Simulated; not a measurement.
Compare A (`C=C(N)SBO`) with its isomer B (`CB(O)C(=N)S`).

Program: an electronic-structure code. Geometries: PBE0-D4/def2-TZVP. ΔE: electronic, gas phase. CCSD(T)/CBS is the MP2 limit (def2-TZVPP, def2-QZVPP) plus CCSD(T) − MP2 in def2-TZVPP, frozen cores. DFT in def2-TZVPP. B3LYP here is the variant with VWN-RPA as its local correlation; programs differ in this. One conformer a species, not always the lowest.

A:

```xyz
12

C    -1.0404   -1.4658    0.9142
C    -0.6287   -0.3295    0.3570
N    -0.7772   -0.0159   -1.0029
S     0.2258    0.8934    1.3122
B     1.6659    1.3145    0.2706
O     1.8731    0.8596   -0.9738
H    -1.6224   -2.1851    0.3485
H    -0.7952   -1.7009    1.9394
H    -1.3444   -0.6895   -1.5009
H    -1.1183    0.9249   -1.1549
H     2.4493    2.0574    0.7832
H     1.1124    0.3368   -1.2926
```

B:

```xyz
12

C    -0.4911   -0.8604    1.0994
B     0.1405   -0.3715   -0.2477
O     0.6386   -1.2267   -1.1739
C     0.2797    1.1552   -0.6944
N     0.8131    1.5213   -1.7879
S    -0.3181    2.4570    0.3439
H    -0.4848   -1.9469    1.2185
H    -1.5302   -0.5244    1.1852
H     0.0396   -0.4301    1.9554
H     0.5685   -2.1519   -0.9272
H     1.1209    0.6980   -2.3064
H    -0.7766    1.6804    1.3350
```

(1) Which isomer does CCSD(T)/CBS put lower? Give the gap. (Estimate.)

(2) Give E(B) − E(A) in kJ/mol with MP2/def2-TZVPP, B2PLYP, r2SCAN-D4, B3LYP, PBE-D4, B3LYP-D4, PBE0-D4. (Best estimate.)

Largest T1 diagnostic: 0.014.

## Answers

(1) Computed: A, by 26.3 kJ/mol.

(2) Computed: MP2/def2-TZVPP 32.3, B2PLYP 26.9, r2SCAN-D4 28.8, B3LYP 25.6, PBE-D4 31.7, B3LYP-D4 28.0, PBE0-D4 32.5. None reverses the order clearly.

In def2-TZVPP, CCSD(T) changes the Hartree–Fock value by +4.5 kJ/mol (the triples alone add +2.1 kJ/mol) and MP2 changes it by +12.6 kJ/mol.

Wall-clock times of runs on species here (12 atoms): PBE-D4/def2-TZVPP single point (2 runs), 2.5 to 3.1 s each; PBE0-D4/def2-TZVPP single point (2 runs), 3.9 to 9.5 s each; B3LYP-D4/def2-TZVPP single point (2 runs), 6 to 13 s each; MP2/def2-QZVPP single point (2 runs), 27 to 33 s each; PBE0-D4/def2-TZVP vibrational analysis, 3 min; CCSD(T)/def2-TZVPP single point (2 runs), 3.4 to 5.2 min each. They ran on 4 threads of AMD EPYC 7R43 or Arm Neoverse V1. The hosts were shared with other jobs. The program was a development build.
